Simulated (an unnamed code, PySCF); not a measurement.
C7H8, SMILES C1C2C3C4C(C23)C14. Atoms are numbered in the order given.

```xyz
15

C      0.0000     0.0000     1.5375
C     -1.1487     0.0000     0.5514
C     -0.7740     0.7566    -0.7065
C     -0.7740    -0.7566    -0.7065
C      0.7740    -0.7566    -0.7065
C      0.7740     0.7566    -0.7065
C      1.1487     0.0000     0.5514
H      0.0000    -0.8971     2.1807
H      0.0000     0.8971     2.1807
H     -2.1928     0.0000     0.8775
H     -1.4327     1.4530    -1.2297
H     -1.4327    -1.4530    -1.2297
H      1.4327    -1.4530    -1.2297
H      1.4327     1.4530    -1.2297
H      2.1928     0.0000     0.8775
```
Charge 0, spin multiplicity 1.

Geometry: r2SCAN-D4/def2-SVP. One conformer was computed; it need not be the lowest.

Two levels are set side by side: PBE-D3(BJ)/def2-SVP (unnamed code) and r2SCAN-D4/def2-SVP (unnamed code). Each level has its own optimised geometry; the coordinates shown are those of the second. Frequencies come from the Hessian of PySCF at each geometry. Differences are taken from unrounded values.

```csv
quantity,r2SCAN-D4
mean bond length (Å),1.332
bond C1–C2 (Å),1.514
bond C1–C7 (Å),1.514
bond C2–C3 (Å),1.515
bond C2–C4 (Å),1.515
bond C3–C4 (Å),1.513
bond C3–C6 (Å),1.548
bond C4–C5 (Å),1.548
bond C5–C6 (Å),1.513
bond C5–C7 (Å),1.515
bond C6–C7 (Å),1.515
bond C1–H8 (Å),1.104
bond C1–H9 (Å),1.104
bond C2–H10 (Å),1.094
bond C3–H11 (Å),1.092
bond C4–H12 (Å),1.092
bond C5–H13 (Å),1.092
highest harmonic wavenumber (cm⁻¹),3212
mean harmonic wavenumber (cm⁻¹),1437
zero-point energy (kcal/mol),80.13
```

Task: What does PBE-D3(BJ) give, and how far is it from r2SCAN-D4? (Estimate from the structure and the level; the computed values follow.)

Result: 
```json
[
 {"quantity": "mean bond length (Å)", "PBE-D3(BJ)": "1.338", "PBE-D3(BJ) minus r2SCAN-D4": "0.006"},
 {"quantity": "bond C1–C2 (Å)", "PBE-D3(BJ)": "1.518", "PBE-D3(BJ) minus r2SCAN-D4": "0.004"},
 {"quantity": "bond C1–C7 (Å)", "PBE-D3(BJ)": "1.518", "PBE-D3(BJ) minus r2SCAN-D4": "0.004"},
 {"quantity": "bond C2–C3 (Å)", "PBE-D3(BJ)": "1.521", "PBE-D3(BJ) minus r2SCAN-D4": "0.006"},
 {"quantity": "bond C2–C4 (Å)", "PBE-D3(BJ)": "1.521", "PBE-D3(BJ) minus r2SCAN-D4": "0.006"},
 {"quantity": "bond C3–C4 (Å)", "PBE-D3(BJ)": "1.519", "PBE-D3(BJ) minus r2SCAN-D4": "0.006"},
 {"quantity": "bond C3–C6 (Å)", "PBE-D3(BJ)": "1.551", "PBE-D3(BJ) minus r2SCAN-D4": "0.003"},
 {"quantity": "bond C4–C5 (Å)", "PBE-D3(BJ)": "1.551", "PBE-D3(BJ) minus r2SCAN-D4": "0.003"},
 {"quantity": "bond C5–C6 (Å)", "PBE-D3(BJ)": "1.519", "PBE-D3(BJ) minus r2SCAN-D4": "0.006"},
 {"quantity": "bond C5–C7 (Å)", "PBE-D3(BJ)": "1.521", "PBE-D3(BJ) minus r2SCAN-D4": "0.006"},
 {"quantity": "bond C6–C7 (Å)", "PBE-D3(BJ)": "1.521", "PBE-D3(BJ) minus r2SCAN-D4": "0.006"},
 {"quantity": "bond C1–H8 (Å)", "PBE-D3(BJ)": "1.111", "PBE-D3(BJ) minus r2SCAN-D4": "0.007"},
 {"quantity": "bond C1–H9 (Å)", "PBE-D3(BJ)": "1.111", "PBE-D3(BJ) minus r2SCAN-D4": "0.007"},
 {"quantity": "bond C2–H10 (Å)", "PBE-D3(BJ)": "1.100", "PBE-D3(BJ) minus r2SCAN-D4": "0.006"},
 {"quantity": "bond C3–H11 (Å)", "PBE-D3(BJ)": "1.098", "PBE-D3(BJ) minus r2SCAN-D4": "0.006"},
 {"quantity": "bond C4–H12 (Å)", "PBE-D3(BJ)": "1.098", "PBE-D3(BJ) minus r2SCAN-D4": "0.006"},
 {"quantity": "bond C5–H13 (Å)", "PBE-D3(BJ)": "1.098", "PBE-D3(BJ) minus r2SCAN-D4": "0.006"},
 {"quantity": "highest harmonic wavenumber (cm⁻¹)", "PBE-D3(BJ)": "3151", "PBE-D3(BJ) minus r2SCAN-D4": "-61"},
 {"quantity": "mean harmonic wavenumber (cm⁻¹)", "PBE-D3(BJ)": "1405", "PBE-D3(BJ) minus r2SCAN-D4": "-32"},
 {"quantity": "zero-point energy (kcal/mol)", "PBE-D3(BJ)": "78.34", "PBE-D3(BJ) minus r2SCAN-D4": "-1.79"}
]
```
